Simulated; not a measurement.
C₁₂H₂₄O₁₈Sn₆ (started as a model of: [RSn(O)(O2CR')]6, R = H, R' = Me), relaxed as a singlet with RKS PBE-D4/def2-SVP, starting from the GFN1-xTB geometry. Force threshold 0.03 eV/Å.

In the def2 sets Sn takes a core potential; there is no spin–orbit coupling. Single mean-field runs in def2-SVP are fitted with def2-universal-jkfit.

Start:

Cartesian coordinates in Å:
```
Sn 0.030 -0.731 -2.310
O 1.104 0.859 -1.595
Sn 2.069 1.254 0.167
O 1.545 -0.272 1.428
Sn 0.542 -2.041 1.189
O -0.218 -1.989 -0.713
O -1.541 0.270 -1.426
Sn -0.538 2.040 -1.190
O 0.220 1.987 0.712
Sn -0.028 0.731 2.310
O -1.099 -0.860 1.594
Sn -2.066 -1.255 -0.167
O -0.223 0.406 -4.125
O -0.874 2.366 -3.294
C -0.630 1.576 -4.223
C -0.837 2.104 -5.634
O -1.342 -2.009 -3.376
O -2.982 -2.189 -1.879
C -2.465 -2.382 -2.994
C -3.291 -3.179 -3.991
O 2.606 3.155 -0.695
O 0.636 3.825 -1.487
C 1.847 3.970 -1.247
C 2.464 5.298 -1.657
O 2.982 2.190 1.882
O 1.341 2.010 3.375
C 2.463 2.386 2.994
C 3.285 3.187 3.990
O 0.877 -2.368 3.293
O 0.223 -0.408 4.124
C 0.630 -1.579 4.222
C 0.832 -2.109 5.633
O -0.634 -3.825 1.484
O -2.605 -3.155 0.695
C -1.845 -3.971 1.247
C -2.461 -5.298 1.659
H 1.241 -1.514 -3.028
H -1.109 1.289 -6.300
H -1.603 2.876 -5.637
H 0.104 2.538 -5.970
H -3.102 -4.236 -3.810
H -4.348 -2.979 -3.839
H -2.993 -2.933 -5.007
H 3.528 0.712 -0.245
H 1.927 5.712 -2.506
H 2.376 5.980 -0.812
H 3.516 5.162 -1.893
H 3.090 4.244 3.811
H 2.991 2.938 5.006
H 4.344 2.996 3.836
H 1.813 -2.985 0.897
H 1.104 -1.295 6.299
H -0.112 -2.541 5.964
H 1.596 -2.883 5.636
H -1.930 -5.704 2.516
H -3.516 -5.164 1.885
H -2.364 -5.987 0.821
H -1.810 2.984 -0.899
H -1.238 1.513 3.028
H -3.524 -0.713 0.249
```

Task: Estimate the energy that the relaxation releases and the steps that it takes.

Result: 288.3 kJ/mol, in 6 steps; 25 s on 4 threads of AMD EPYC 7R13 on a shared host and a share (37 GiB) of an NVIDIA H100 80GB HBM3. No frequencies were taken in this run, so the end may be a saddle point.

Task: Does the start keep its bonding and symmetry?

Result: By distances, no bond broke or formed. The bond that changes most is Sn12–H60, from 1.61 to 1.72 Å (atoms count from 1). Point group Ci at the start, Ci at the end, both within 0.05 Å.

Task: Predict the relaxed structure.

Result: 
Cartesian coordinates in Å:
```
Sn 0.085 -0.798 -2.408
O 1.071 0.920 -1.631
Sn 2.213 1.246 0.133
O 1.538 -0.249 1.486
Sn 0.628 -2.150 1.200
O -0.302 -2.020 -0.710
O -1.537 0.249 -1.486
Sn -0.627 2.149 -1.200
O 0.303 2.019 0.710
Sn -0.085 0.798 2.408
O -1.070 -0.920 1.631
Sn -2.212 -1.247 -0.133
O -0.262 0.409 -4.216
O -0.887 2.426 -3.368
C -0.651 1.616 -4.322
C -0.818 2.154 -5.726
O -1.406 -2.038 -3.449
O -3.062 -2.246 -1.901
C -2.545 -2.443 -3.048
C -3.354 -3.270 -4.022
O 2.670 3.227 -0.713
O 0.661 3.903 -1.541
C 1.897 4.064 -1.280
C 2.501 5.400 -1.654
O 3.063 2.246 1.901
O 1.407 2.038 3.448
C 2.545 2.444 3.047
C 3.352 3.274 4.021
O 0.888 -2.427 3.368
O 0.263 -0.409 4.216
C 0.651 -1.617 4.322
C 0.816 -2.156 5.726
O -0.660 -3.903 1.541
O -2.669 -3.228 0.713
C -1.896 -4.064 1.280
C -2.499 -5.400 1.654
H 1.407 -1.638 -3.117
H -1.087 1.340 -6.423
H -1.571 2.963 -5.744
H 0.152 2.581 -6.054
H -3.144 -4.343 -3.829
H -4.435 -3.105 -3.861
H -3.065 -3.041 -5.063
H 3.734 0.599 -0.338
H 1.961 5.845 -2.508
H 2.398 6.084 -0.786
H 3.578 5.289 -1.873
H 3.134 4.345 3.832
H 3.067 3.040 5.062
H 4.434 3.116 3.857
H 1.997 -3.119 0.826
H 1.086 -1.342 6.424
H -0.155 -2.581 6.053
H 1.568 -2.965 5.744
H -1.966 -5.839 2.517
H -3.579 -5.292 1.862
H -2.384 -6.089 0.792
H -1.996 3.118 -0.825
H -1.407 1.638 3.117
H -3.733 -0.600 0.338
```
Bond lengths (bridged metal pairs left out): 30 × O–Sn 2.13 to 2.20 Å; 12 × C–O 1.27 Å; 6 × C–C 1.51 Å; 18 × C–H 1.10 to 1.11 Å; 6 × H–Sn 1.72 Å.
